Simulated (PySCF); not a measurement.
A series of related molecules.

All values: wB97X-D/def2-SVPD (PySCF) at PBE0-D3(BJ)/def2-SVP geometries, gas phase, one conformer each. Core orbitals are frozen in the response; Δα² is half the sum of the squared differences of the principal polarisabilities. Atoms past krypton carry effective core potentials. Dipoles and anisotropies that the point group forbids are given as zero.

Question: Rank by HOMO–LUMO gap, highest first.
A. `[Al]([S]C)([S]C)[S]C`
B. `[I][Al]([I])[I]`
C. `[O](C)[Al]([O]C)[O]C`
D. `[CH3][Al]([CH3])[CH3]`
E. `[SiH3][Al]([SiH3])[SiH3]`

Answer: C (10.97 eV), D (10.75 eV), A (9.72 eV), B (9.03 eV), E (8.14 eV).

Question: Rank by polarisability anisotropy Δα, lowest first.
A. Al(SiH3)3, `[SiH3][Al]([SiH3])[SiH3]`
B. AlMe3, `[CH3][Al]([CH3])[CH3]`
C. Al(vinyl)3, `C=[CH][Al]([CH]=C)[CH]=C`

Answer: B (2.27 Å³), A (6.85 Å³), C (7.30 Å³).

Question: Rank by mean static polarisability, lowest first.
A. `[Al]([S]C)([S]C)[S]C`
B. `[I][Al]([I])[I]`
C. `[CH3][Al]([CH3])[CH3]`
D. `C[O][Al]([O]C)[O]C`
E. `[SiH3][Al]([SiH3])[SiH3]`
F. `C=[CH][Al]([CH]=C)[CH]=C`

Answer: C (9.62 Å³), D (10.51 Å³), F (14.62 Å³), A (18.85 Å³), E (19.48 Å³), B (19.72 Å³).

All values together:

| SMILES | change | formula | μ (D) | HOMO (eV) | LUMO (eV) | α (Å³) | Δα (Å³) | electrons | α per electron (Å³) | ΔSCF removal energy (eV) |
| --- | --- | --- | --- | --- | --- | --- | --- | --- | --- | --- |
| [CH3][Al]([CH3])[CH3] | parent | C3H9Al | 0.00 | -9.46 | 1.29 | 9.62 | 2.27 | 40 | 0.240 | – |
| C=[CH][Al]([CH]=C)[CH]=C | ligand (all three): Me to vinyl | C6H9Al | 0.06 | -9.60 | 0.15 | 14.62 | 7.30 | 58 | 0.252 | – |
| [SiH3][Al]([SiH3])[SiH3] | ligand (all three): Me to SiH3 | AlH9Si3 | 0.04 | -9.07 | -0.94 | 19.48 | 6.85 | 64 | 0.304 | – |
| C[O][Al]([O]C)[O]C | ligand (all three): Me to OMe | C3H9AlO3 | 0.06 | -9.87 | 1.10 | 10.51 | 2.40 | 64 | 0.164 | 10.13 |
| [I][Al]([I])[I] | ligand (all three): Me to I | AlI3 | 0.00 | -9.45 | -0.42 | 19.72 | 7.40 | 172 | 0.115 | 9.67 |
| C[S][Al]([S]C)[S]C | ligand (all three): Me to SMe | C3H9AlS3 | 0.00 | -8.82 | 0.90 | 18.85 | 7.36 | 88 | 0.214 | – |

Conformers: `C=[CH][Al]([CH]=C)[CH]=C`; `C[O][Al]([O]C)[O]C`; `C[S][Al]([S]C)[S]C`.

A dash marks a removal energy that wasn't run or isn't settled.

Q: Give the shifts from the parent, `[CH3][Al]([CH3])[CH3]`.

A: 
```
                  SMILES  change in μ (D)  change in HOMO (eV)  change in LUMO (eV)  change in mean α (Å³)
C=[CH][Al]([CH]=C)[CH]=C            +0.06                -0.14                -1.14                  +5.00
[SiH3][Al]([SiH3])[SiH3]            +0.04                +0.39                -2.23                  +9.86
      C[O][Al]([O]C)[O]C            +0.06                -0.41                -0.19                  +0.89
         [I][Al]([I])[I]             0.00                +0.01                -1.71                 +10.10
      C[S][Al]([S]C)[S]C             0.00                +0.64                -0.39                  +9.23
```

Q: How closely does the mean polarisability follow the number of electrons in this set?

A: The correlation coefficient is 0.63; α per electron runs from 0.115 to 0.304 Å³.

Run times: 6 timed runs behind this (TDDFT wB97X-D/def2-SVPD; inputs of 4 to 16 atoms) needed 20 s to 2.9 min of wall time each (median 65 s), on one thread of Arm Neoverse V1 or Arm Neoverse V2. The hosts were shared, so the times are rough.
